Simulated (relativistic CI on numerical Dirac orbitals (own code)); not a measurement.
**Calculated levels, Fr XI**

Computed by Dirac-Coulomb-Breit CI, separate exchange-only KLI orbitals for each configuration, QED by a radiative potential, unscaled Slater integrals (own radial code, finite nucleus).

Configuration list (outside the closed core [Kr] 4d10 4f14): 5s2.5p6.5d9, 5s2.5p6.5d8.6s, 5s2.5p6.5d8.5f, 5s2.5p5.5d10, 5s2.5p6.5d8.6p, 5s2.5p6.5d8.5g, 5s2.5p6.5d7.6s.6p, 5s2.5p6.5d7.5f.6s, 5s.5p6.5d10, 5s2.5p6.5d8.6d, 5s2.5p5.5d9.5f, 5s2.5p6.5d8.7s, 5s2.5p6.5d8.7p, 5s2.5p6.5d8.6f, 5s2.5p6.5d7.6s2, 5s2.5p6.5d6.5f.6s2, 5s2.5p6.5d6.6s2.6p, 5s2.5p6.5d6.5g.6s2. Double excitations out of closed p, d and f shells are left out; levels of such configurations are missing from the list, as are those of other unlisted configurations, and high levels can miss mixing partners.

The lowest level is 5s2.5p6.5d9 2D_5/2, with 100 % of that term; Hund's rules for 5s2.5p6.5d9 give 2D with J = 5/2, in agreement.

```
No.   Configuration  Term     J   E (eV)    %  Next component (%)  Lifetime (s)
  1     5s2.5p6.5d9    2D   5/2   0.0000  100                                  
  2     5s2.5p6.5d9    2D   3/2   5.3248  100                          7.82e-04
  3  5s2.5p6.5d8.6s    4F   9/2  45.3074   93                7 2G      7.75e-05
  4  5s2.5p6.5d8.6s    2F   7/2  46.5860   50               41 4F      3.02e-06
  5  5s2.5p6.5d8.6s    2D   5/2  47.3967   45               44 4P      7.67e-06
  6  5s2.5p6.5d8.6s    2D   3/2  47.8579   53               20 2P      3.56e-06
  7  5s2.5p6.5d8.6s    4P   1/2  50.6468   63               29 2S      5.75e-06
  8  5s2.5p6.5d8.6s    4F   5/2  50.8057   75               17 2F      9.56e-06
  9  5s2.5p6.5d8.6s    4F   7/2  50.8248   58               40 2F      2.88e-06
 10  5s2.5p6.5d8.6s    4P   3/2  52.3366   63               27 4F      1.49e-05
 11  5s2.5p6.5d8.6s    2F   5/2  52.5843   41               41 4P      2.53e-06
 12  5s2.5p6.5d8.6s    2P   3/2  53.4607   54               28 4P      1.83e-06
 13  5s2.5p6.5d8.6s    2G   9/2  53.8006   93                7 4F      2.96e-06
 14  5s2.5p6.5d8.6s    2G   7/2  53.9923   89               10 2F      3.29e-06
 15  5s2.5p6.5d8.6s    2P   1/2  54.1929   77               19 4P      1.27e-06
 16  5s2.5p6.5d8.6s    2D   3/2  57.1188   44               36 4F      2.90e-06
 17  5s2.5p6.5d8.6s    2F   5/2  57.4502   39               37 2D      2.01e-06
 18  5s2.5p6.5d8.6s    2S   1/2  62.2263   67               18 4P      1.76e-06
 19  5s2.5p6.5d8.6p   4D°   7/2  62.8428   54              21 4F°      2.73e-10
 20  5s2.5p6.5d8.6p   2G°   9/2  63.2410   41              30 4G°      3.14e-10
 21  5s2.5p6.5d8.6p   2D°   3/2  64.5432   33              28 2P°      2.69e-10
 22  5s2.5p6.5d8.6p   2F°   5/2  64.7078   39              26 2D°      2.94e-10
 23  5s2.5p6.5d8.6p   2P°   1/2  67.5874   49              35 4D°      2.78e-10
 24  5s2.5p6.5d8.6p   4G°   7/2  67.9529   58              18 2G°      2.22e-10
 25  5s2.5p6.5d8.6p   4F°   5/2  68.0527   36              35 4D°      1.03e-10
 26  5s2.5p6.5d8.6p   4D°   3/2  69.3524   36              22 4P°      1.63e-10
 27  5s2.5p6.5d8.6p   4P°   1/2  69.8441   59              28 4D°      3.02e-10
 28  5s2.5p6.5d8.6p   4G°   5/2  69.8456   23              22 2D°      5.36e-11
 29  5s2.5p6.5d8.6p   2H°   9/2  70.7911   75              17 2G°      3.17e-10
 30  5s2.5p6.5d8.6p   4D°   3/2  70.8906   37              23 2P°      4.24e-11
 31  5s2.5p6.5d8.6p   2F°   7/2  71.2867   55              30 2G°      4.34e-11
 32  5s2.5p6.5d8.6p   4G°  11/2  71.8494   90               8 2H°      8.60e-11
 33  5s2.5p6.5d8.6p   4F°   9/2  72.6668   61              36 2G°      8.41e-11
 34  5s2.5p6.5d8.6p   2F°   7/2  72.8180   65              26 4D°      2.00e-11
 35  5s2.5p6.5d8.6p   2D°   5/2  73.0981   67              16 4D°      1.82e-11
 36  5s2.5p6.5d8.6p   2D°   5/2  73.8220   38              26 4P°      2.50e-11
 37  5s2.5p6.5d8.6p   4G°   5/2  74.1458   37              34 2D°      6.45e-11
 38  5s2.5p6.5d8.6p   2F°   7/2  74.4527   49              33 4D°      7.11e-11
 39  5s2.5p6.5d8.6p   2D°   3/2  74.6044   35              30 2P°      1.59e-11
 40  5s2.5p6.5d8.6p   2P°   1/2  74.7700   54              24 2S°      7.69e-11
 41  5s2.5p6.5d8.6p   2P°   3/2  75.2667   49              33 4F°      1.91e-11
 42  5s2.5p6.5d8.6p   4G°   9/2  77.0473   65              26 2G°      8.81e-11
 43  5s2.5p6.5d8.6p   4D°   5/2  77.1809   34              28 2F°      6.42e-11
 44  5s2.5p6.5d8.6p   4F°   7/2  77.5217   53              16 2G°      5.38e-11
 45  5s2.5p6.5d8.6p   2P°   3/2  77.6244   30              26 2D°      5.56e-11
```

Energies count from the lowest computed level; ° marks odd parity; lifetimes are radiative, by E1, M1, E2, M2, E3 decay to levels of this space only.

The mean weight of the leading LS term, summed over parents, in these 45 levels is 56 %, and that of the leading jj configuration (from the same eigenvectors) 92 %, so jj coupling describes them better and the LS labels are nominal.

At this charge transitions that keep the count of f electrons are usually good to a few per cent. Terms inside the open d or f shell come out 10 to 20 % too wide with unscaled integrals. Levels and lines within the n = 5 or 6 shells can be off by up to 10 % or somewhat more, and those that change n by about 2 %, since core polarisation is missing. Levels that differ in their count of f electrons can be misplaced by several ten thousand cm⁻¹, since the correlation energy of f electrons is missing or only estimated; rates across such gaps can be off by orders of magnitude.

LS names give the leading component of a level, which can be under half, so a name can repeat, a term be missing and a line seem to break the LS rules.

Run time: the run behind this needed 2.1 s of wall time on one thread of Arm Neoverse V2. The host was shared with other jobs, which can slow a run.
